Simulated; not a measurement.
Two members of one family (Series MgX2), computed with an electronic-structure code in the gas phase. The two geometries come from different levels. Binding counts from free atoms in the multiplicity of their measured ground term, without zero-point energy. A dash marks a value that wasn't run or was left out as unsound. The structures are stationary points that may keep the symmetry of their start. Remarks come from the PBE and PBE0 runs and from stability tests at other levels; not every state was tested. A HOMO above zero means that the electron is unbound at that level and held by the basis, or that self-interaction error raises the level; the energy of removing that electron tells which.

First: MgCl2 (singlet, charge 0, PBE0-D4/def2-TZVP geometry).

```xyz
3

Mg    0.002    0.001   -0.006
Cl   -0.822    2.004   -0.085
Cl    0.820   -2.005    0.091
```

```tsv
level	HOMO (eV)	LUMO (eV)	gap (eV)	vertical EA (eV)	binding per atom (eV)
r2SCAN-D4/def2-TZVPD	-7.99	-2.01	5.97	0.44	2.80
PBE0-D4/def2-SVP	-8.92	-1.74	7.18	–	2.71
PBE0-D4/def2-TZVP	-9.02	-1.79	7.23	–	2.69
PBE0-D4/def2-TZVPD	-9.03	-1.81	7.22	0.48	2.69
r2SCAN0-D4/def2-TZVP	-9.26	-1.51	7.74	–	2.74
```

Remarks: HOMO above zero (-1 doublet).

Second: Mg(CN)2 (singlet, charge 0, PBE0-D4/def2-SVP geometry).

```xyz
5

Mg    0.0045   -0.0058    0.0022
C    -0.2252   -0.8849   -1.8165
N    -0.3621   -1.3872   -2.8565
C     0.2280    0.8819    1.8176
N     0.3548    1.3960    2.8531
```

Estimate the same table for the second.


```csv
level,HOMO (eV),LUMO (eV),gap (eV),vertical EA (eV),binding per atom (eV)
r2SCAN-D4/def2-TZVPD,-8.52,-2.29,6.23,0.66,4.73
PBE0-D4/def2-SVP,-9.70,-1.78,7.92,–,4.77
PBE0-D4/def2-TZVP,-9.79,-1.86,7.93,–,4.75
PBE0-D4/def2-TZVPD,-9.81,-1.89,7.91,0.59,4.75
r2SCAN0-D4/def2-TZVP,-9.98,-1.65,8.33,–,4.52
```

Remarks: HOMO above zero (-1 doublet).

Time and hardware: 20 timed runs behind this (inputs of 3 to 5 atoms) took 0.4 to 50 s of wall time each (median 1.8 s), on 4 threads of AMD EPYC 7B13 or Arm Neoverse V2. Of these: PBE0-D4/def2-SVP single point (2 runs, 3 to 5 atoms), 0.4 to 0.6 s each; r2SCAN0-D4/def2-TZVP single point (2 runs, 3 to 5 atoms), 1.3 to 1.7 s each; PBE0-D4/def2-TZVP relaxation (3 atoms), 2.5 s; PBE0-D4/def2-TZVP single point (6 runs, 3 to 5 atoms), 0.65 to 50 s each. The times give a sense of scale, and aren't a controlled comparison. The hosts were shared with other jobs. The program was a development build.
